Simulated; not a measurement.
`[F][Zn][GaH2]` + H₂O → `[OH][GaH2]` + `[F][ZnH]` at 298.15 K and 1 bar (formal hydrolysis of a Ga–Zn bond).

Gas-phase electronic energies from the program, PBE0-D4/def2-TZVP geometries. CCSD(T)/CBS adds triple-zeta CCSD(T) − MP2 to the extrapolated MP2 energy (def2 sets, frozen cores). This one scheme is used for every species. For Ga outer-core shells are correlated without core-valence functions, which leaves a few kJ/mol of doubt a bond. Scalar relativity is left out up to krypton.

```
        species  CCSD(T)/CBS energy (Eh)  H − E (kJ/mol)  S (J/(mol·K))
`[F][Zn][GaH2]`              -3803.33937            56.9          315.3
            H₂O                -76.37941            66.4          188.7
   `[OH][GaH2]`              -2000.92981            82.7          263.1
     `[F][ZnH]`              -1878.79355            32.0          233.4
```

H − E and S are ideal-gas, rigid-rotor, harmonic terms from PBE0-D4/def2-TZVP. 1 Eh = 2625.50 kJ/mol, R = 8.31446 J/(mol·K).

Task: By hand: ΔE, ΔH, ΔS and ΔG.

Result: ΔE = (-2000.92981) + (-1878.79355) − (-3803.33937) − (-76.37941) = -0.00458 Eh = -12.0 kJ/mol. Δ(H − E) = 82.7 + 32.0 − 56.9 − 66.4 = -8.6, so ΔH = -20.6 kJ/mol. ΔS = 263.1 + 233.4 − 315.3 − 188.7 = -7.5 J/(mol·K). ΔG = -20.6 − 298.15 × (-7.5)/1000 = -18.4 kJ/mol.

Task: By hand: the equilibrium constant, and the temperature at which ΔG would vanish if ΔH and ΔS stayed fixed.

Result: log₁₀ K = −ΔG/(RT ln 10) = 3.2. ΔG = 0 at ΔH/ΔS = 2747 K, far beyond where these terms or the molecules hold.

The number of gas molecules stays the same, so ΔS is small and ΔH decides. A doubt of 5 kJ/mol in ΔE shifts log₁₀ K by 0.9 here. These are equilibria of isolated gas molecules and say nothing of rates. Largest T1 diagnostic: 0.018 (customary marks: 0.02 for closed shells, 0.045 for open ones).

Wall-clock times of runs on species here (3 to 5 atoms): PBE0-D4/def2-TZVP relaxation (4 runs), 0.8 to 15 s each; PBE0-D4/def2-TZVP vibrational analysis (4 runs), 0.8 to 75 s each. They ran on 2 threads of AMD EPYC 7R13 or Arm Neoverse V2 (where recorded). Some hosts were shared, so the times are rough. The program was a development build.
